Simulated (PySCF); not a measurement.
A calculated (M06, PySCF 2.14, cc-pVDZ-X2C, scalar relativity by spin-free X2C-1e) atom or ion has these occupied shells.

| shell | electrons | orbital energy (eV) | rms radius, mean of both spins (bohr) |
| --- | --- | --- | --- |
| 1s | 2 | -149218.4 | 0.0129 |
| 2s | 2 | -29121.6 | 0.0525 |
| 2p | 6 | -23487.9 | 0.0510 |
| 3s | 2 | -7616.8 | 0.135 |
| 3p | 6 | -6075.5 | 0.142 |
| 3d | 10 | -4824.0 | 0.131 |
| 4s | 2 | -2064.4 | 0.287 |
| 4p | 6 | -1557.7 | 0.313 |
| 4d | 10 | -1083.9 | 0.327 |
| 4f | 14 | -628.91 | 0.317 |
| 5s | 2 | -480.39 | 0.580 |
| 5p | 6 | -316.55 | 0.656 |
| 5d | 10 | -153.08 | 0.764 |
| 6s | 2 | -64.869 | 1.29 |
| 6p | 6 | -27.051 | 1.68 |
| 5f | 14 | -7.952 | 1.17 |
| 7s | 2 | -5.073 | 3.92 |

Task: Name the element and its charge.

Result: No (nobelium, neutral), in [Rn] 5f14 7s2, closed-shell 1S.
